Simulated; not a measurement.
Frontier orbitals of C3H7ClSi, SMILES `C[C@H]1[SiH2][C@@H]1Cl`.

Cartesian coordinates in Å:
```
C 1.4400 0.5776 -0.3649
C 0.1337 -0.1633 -0.4904
Si -0.6916 -1.1760 0.8357
C -1.1233 0.4750 0.1067
Cl -2.5009 0.7467 -0.9571
H 2.2832 -0.0684 -0.6186
H 1.6006 0.9378 0.6544
H 1.4645 1.4458 -1.0314
H -0.0537 -0.5703 -1.4829
H -1.4808 -2.3566 0.4340
H -0.1383 -1.2082 2.2073
H -0.9332 1.3598 0.7071
```

Total charge 0; spin multiplicity 1. All single points use the PBE0-D4/def2-TZVP geometry. Basis def2-TZVPP.

| functional | HOMO (eV) | LUMO (eV) | gap (eV) |
| --- | --- | --- | --- |
| PBE | -5.74 | -1.07 | 4.67 |
| PBE0 | -6.87 | -0.22 | 6.65 |
| B3LYP | -6.67 | -0.43 | 6.24 |
| r2SCAN0 | -7.01 | -0.07 | 6.94 |
| BHLYP | -7.90 | 0.63 | 8.53 |
| ωB97M-V | -9.01 | 1.50 | 10.51 |

From PBE to PBE0 the HOMO moves by −1.13 eV and the LUMO by +0.86 eV, and with ωB97M-V by −3.27 and +2.57 eV, so the gap grows from 4.66 to 10.51 eV with exact exchange. A positive LUMO is unbound and depends on the basis.

B3LYP here is the variant with VWN-RPA as its local correlation; programs differ in this.

Wall-clock times of runs on this molecule (12 atoms): PBE0-D4/def2-TZVPP single point, 4.1 s; B97M-V/def2-TZVPP single point, 13 s; wB97M-V/def2-TZVPP single point, 16 s; PBE0-D4/def2-TZVP relaxation, 41 s; PBE0-D4/def2-TZVP vibrational analysis, 11 min. They ran on 4 threads (processor not recorded). The program was a development build.
